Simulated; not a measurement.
Values are calculated unless marked as measured or tabulated.
Br I, configuration [Ar] 3d10 4s2 4p5. Level of theory: Dirac Kohn-Sham, BLYP, spin-unpolarised, spherical densities, point nucleus; open shells are shared between the two j in proportion to 2j + 1; speed of light set to 685.18 atomic units (5 times the physical value, a model run) (a radial shooting solver on a logarithmic mesh with Libxc functionals).

Unscreened Slater integrals over Kohn-Sham orbitals (hartree). Large and small components are both included.

| integral | value |
|---|---|
| F0(4p3/2,4p3/2) | 0.42853 |
| F2(4p3/2,4p3/2) | 0.21877 |
| F0(4p3/2,4p1/2) | 0.42873 |
| G2(4p3/2,4p1/2) | 0.21887 |
| F0(4p3/2,4s1/2) | 0.47163 |
| G1(4p3/2,4s1/2) | 0.30659 |
| F0(4p3/2,3d5/2) | 0.56883 |
| F2(4p3/2,3d5/2) | 0.10828 |
| G1(4p3/2,3d5/2) | 0.035276 |
| G3(4p3/2,3d5/2) | 0.032309 |
| F0(4p1/2,4p1/2) | 0.42893 |
| F0(4p1/2,4s1/2) | 0.47190 |
| G1(4p1/2,4s1/2) | 0.30692 |
| F0(4p1/2,3d5/2) | 0.56931 |
| G3(4p1/2,3d5/2) | 0.032381 |
| F0(4s1/2,4s1/2) | 0.53064 |
| F0(4s1/2,3d5/2) | 0.68279 |
| G2(4s1/2,3d5/2) | 0.054941 |
| F0(3d5/2,3d5/2) | 1.5601 |
| F2(3d5/2,3d5/2) | 0.74591 |
| F4(3d5/2,3d5/2) | 0.46903 |

The calculation behind this took 0.16 s on one thread (processor not recorded).
